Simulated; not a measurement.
Highest harmonic wavenumber: PBE against B3LYP (VWN5) for 7 species with Si–H bonds (cm⁻¹; each level at its own relaxed geometries; where no basis is named, def2-TZVP; DFT functionals carry a dispersion term only where D3 is named).

```tsv
species	quantity	PBE	B3LYP (VWN5)	PBE − B3LYP (VWN5)
Cl2H2O2Si2, Cl[Si@H]1O[Si@H](Cl)O1 (C2h), singlet	highest mode	2246	2320	-74
Cl2H4OSi2 (SMILES [SiH3]O[SiH](Cl)Cl), singlet	highest mode	2246	2315	-68
CH8Si3, [SiH2]=C([SiH3])[SiH3] (C2v), singlet	highest mode	2208	2274	-66
C2H5FSi2 (SMILES FC1=C([SiH3])[SiH2]1), singlet	highest mode	2182	2245	-63
F2H6Si3, F[SiH](F)[SiH2][SiH3] (Cs), singlet	highest mode	2180	2242	-62
CH6F2Si2 (SMILES FC(F)([SiH3])[SiH3]), singlet	highest mode	2198	2260	-62
GeH6Si2, [SiH3][Ge][SiH3] (C2), singlet	highest mode	2147	2206	-58
```

Over these rows PBE lies above B3LYP (VWN5) in 0 and below it in 7. Mean signed difference -64.8 cm⁻¹ (median -63.1), mean absolute 64.8 cm⁻¹. Range: -74 (Cl2H2O2Si2, Cl[Si@H]1O[Si@H](Cl)O1 (C2h), singlet) to -58 (GeH6Si2, [SiH3][Ge][SiH3] (C2), singlet); nearest: GeH6Si2, [SiH3][Ge][SiH3] (C2), singlet.

Modes are matched by rank, not by symmetry. B3LYP (VWN5) is itself an approximate functional, so these are differences between two approximations. How the rows were picked: each rests on the lowest structure that B3LYP (VWN5) found for a species, here main-group singlets alone with hydrogen on one element at most, and only if it has the bonds drawn (isomer and cluster sets apart). 18 such values of this class stand on points that pass the checks (modes over 15 cm⁻¹, clear bonding, no singlet with degenerate open orbitals and, where defined, T1 under 0.022 for singlets or 0.03 for open shells and <S²> within 0.1 of the pure value); species with a large T1 in CCSD(T) are not taken. For 16 of them PBE reaches like points (same bonds, angles within 12°, torsions within 30°, angle sums at three-coordinate atoms within 8°) that pass too; the other 2 are left out, so the spread may be understated. These 7, one a species, are a random draw from those not tabulated elsewhere. Differences are taken before rounding.
